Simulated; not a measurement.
Question: Ac43+, 46 electrons, occupied as [Kr] 4d10 (the NIST ground configuration). Method: non-relativistic Kohn-Sham, TPSS, spin-polarised, spherical densities, point nucleus; meta-GGA in the generalised Kohn-Sham scheme; relativity is left out, which matters for an element this heavy; computed with a radial shooting solver on a logarithmic mesh with Libxc functionals. Some entries of the table are withheld. Estimate them.

| orbital | occ. | eigenvalue (hartree) | <r^2> (bohr^2) | <1/r> (bohr^-1) |
|---|---|---|---|---|
| 1s | 2 | -3516.014 | 0.0003857 | 88.46 |
| 2s | 2 | -662.3494 | 0.005941 | (1) |
| 2p | 6 | -642.0879 | 0.004369 | 20.98 |
| 3s | 2 | -215.4264 | 0.03527 | 8.308 |
| 3p | 6 | -205.8650 | 0.03221 | 8.260 |
| 3d | 10 | -188.1816 | 0.02444 | (2) |
| 4s | 2 | -96.00450 | 0.1398 | 4.057 |
| 4p | 6 | (3) | 0.1379 | 4.000 |
| 4d | 10 | -83.69772 | 0.1305 | 3.893 |

Answer: 
(1) 2s <1/r> (bohr^-1): 20.94
(2) 3d <1/r> (bohr^-1): 8.180
(3) 4p eigenvalue (hartree): -91.61406

Cost: the calculation behind this took 0.15 s of wall time on one thread (processor not recorded).
